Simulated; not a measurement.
Reactions of `OCOB[SiH3]`.

Program: an electronic-structure code. Geometries: PBE0-D4/def2-TZVP. ΔE: electronic, gas phase. CBS: MP2 limit from def2 TZ/QZ plus the TZ coupled-cluster correction, frozen cores. This one scheme is used for every species, atoms too. No spin–orbit coupling; open shells (•) take unrestricted orbitals. Spin–orbit coupling would lower the free atoms: a little for B, C, O, Si. For Ge, Se outer-core shells are correlated without core-valence functions, so the limit isn't a true one: a few kJ/mol of doubt a bond, and 10 to 20 or more in all where bonds break to atoms. Scalar relativity is left out up to krypton. Each species was taken in one conformer, which may not be the lowest.

Problem. Order these by ΔE at CCSD(T)/CBS, lowest first. (An estimate is asked.)
A. `OCOB[SiH3]` + H₂Se → `OCOB[SeH]` + SiH₄
B. `OCOB[SiH3]` + dimethylamine → `CN(C)B[SiH3]` + `OCO`
C. `OCOB[SiH3]` → B• + C• + 7 H• + 2 O• + Si•
D. `OCOB[SiH3]` + `C[SiH2]O` → `C[SiH2]OB[SiH3]` + `OCO`
E. `OCOB[SiH3]` + `N[CH2][GeH2][OH]` → `N[CH2][GeH2][SiH3]` + `OBOCO`
F. `OCOB[SiH3]` + `CN[SiH2]O` → `CN([SiH3])[SiH2]O` + `BOCO`
G. `OCOB[SiH3]` + `OCS` → `[SiH3]BOCS` + `OCO`
H. `OCOB[SiH3]` + `OCF` → `FCOB[SiH3]` + `OCO`

Solution. E (-35.5 kcal/mol), A (-21.1 kcal/mol), F (-18.2 kcal/mol), B (-7.5 kcal/mol), G (-4.0 kcal/mol), D (-0.5 kcal/mol), H (+1.5 kcal/mol), C (+1028.3 kcal/mol).

Largest T1 diagnostic: 0.014, for `[SiH3]BOCS`.

Wall-clock times of runs on species here (3 to 15 atoms): PBE0-D4/def2-TZVP relaxation (19 runs), 2 s to 1.9 min each on 2 to 4 threads, plus one NVIDIA H100 GPU for one of the runs; PBE0-D4/def2-TZVP vibrational analysis (12 runs), 4.5 s to 2.9 min each on 2 to 4 threads. They ran on various AMD EPYC, Arm Neoverse and Intel Xeon processors (where recorded). Some hosts and some GPUs were shared, and the program was a development build.
